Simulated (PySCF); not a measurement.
These are PBE-D3(BJ)/def2-TZVP // r2SCAN-D4/def2-TZVP run with PySCF 2.14.0 values and carry that method's errors. Gas-phase values, no solvent. One relaxed conformer stands for a flexible species; it need not be the lowest. Excitations are Tamm–Dancoff values on a coarser integration grid. The basis has no diffuse functions, so Rydberg states are missing or too high.

Reference species (SMILES): `[H]/N=C\B=N` (neutral, multiplicity 1).

```yaml
HOMO: -6.41 eV
S1–T1 gap (TDA): 0.94 eV
```

Changed species: `[H]/N=C\N=B`.

Task: What does the change do to the HOMO and S1–T1 gap (TDA)?

Result: the HOMO decreases by 0.09 eV, to -6.50 eV; the S1–T1 gap (TDA) falls by 0.30 eV, to 0.64 eV.
